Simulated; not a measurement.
A CCSD(T) single point on CH₃BBrN (`BrB1CN1`).

```yaml
crystal:
  periodic: [false, false, false]
  atoms:
    - {symbol: Br, position_ang: [0.062706, -1.868088, 1.989520]}
    - {symbol: B, position_ang: [-0.015174, -0.598295, 0.601315]}
    - {symbol: C, position_ang: [0.549690, 0.551369, -0.269817]}
    - {symbol: N, position_ang: [-0.773656, -0.102100, -0.384154]}
    - {symbol: H, position_ang: [1.255063, 0.359555, -1.077233]}
    - {symbol: H, position_ang: [0.550877, 1.582829, 0.079932]}
    - {symbol: H, position_ang: [-1.568207, 0.006629, -0.985262]}
basis:
  gaussian: {orbitals: def2-TZVPP}
correlation: {method: ccsd_t}
output: {orbitals: {seedname: orbitals}}
```

```sh
$ dft run in.yaml --threads 2 --pin off --events-out ev --progress --plain --max-ram 4352MiB
```

Log, shortened:

```
Functional definition: HF
1136 factors; integrals over basis functions are off by at most 1.0e-3 eV
mean field evaluation 1: about -73228.7178 eV, gradient 3.5e1 eV
mean field evaluation 2: about -73228.8851 eV, gradient 3.5e1 eV
mean field evaluation 4: about -73231.7245 eV, gradient 3.6e0 eV
mean field evaluation 8: about -73231.7698 eV, gradient 2.0e-1 eV
mean field -73231.77003254 eV, -2691.2179104193 hartree, gradient 2.3e-6 eV, S^2 0.000000; 0 other end points of the search recorded, 0 dependent functions left out
12 core orbitals not correlated: weight in the atoms' cores, before any rotation towards them, 1.000 or more for the frozen orbitals, at most 0.000 for the correlated occupied ones
reference -73231.77003254 eV, -2691.2179104193 hartree; 16, 16 occupied and 155, 155 virtual orbitals, 1136 factors
second order -20.21156007 eV of doubles, -0.00000000 eV of singles
cycle   1  -20.20757543 eV  change    4.0e-3 eV  update   9.1e-2
cycle   2  -20.67390452 eV  change   -4.7e-1 eV  update   2.5e-2
cycle   3  -20.76051120 eV  change   -8.7e-2 eV  update   1.4e-2
cycle   4  -20.74603328 eV  change    1.4e-2 eV  update   4.0e-3
cycle   5  -20.74784332 eV  change   -1.8e-3 eV  update   2.0e-3
cycle   6  -20.74792311 eV  change   -8.0e-5 eV  update   5.9e-4
cycle   7  -20.74760693 eV  change    3.2e-4 eV  update   2.3e-4
cycle   8  -20.74766053 eV  change   -5.4e-5 eV  update   6.6e-5
cycle   9  -20.74767455 eV  change   -1.4e-5 eV  update   2.4e-5
perturbative correction -0.86638847 eV, -0.0318391891 hartree
Total energy: -73253.38409557 eV, -2692.0122125849 hartree
```

Hardware: 2 threads of an Arm Neoverse V2 on a shared host. Wall time 71 s, peak host memory 1.9 GiB.

The correlation energy is -21.614 eV, 4.0 % of it from (T); the T1 diagnostic reads 0.0104.
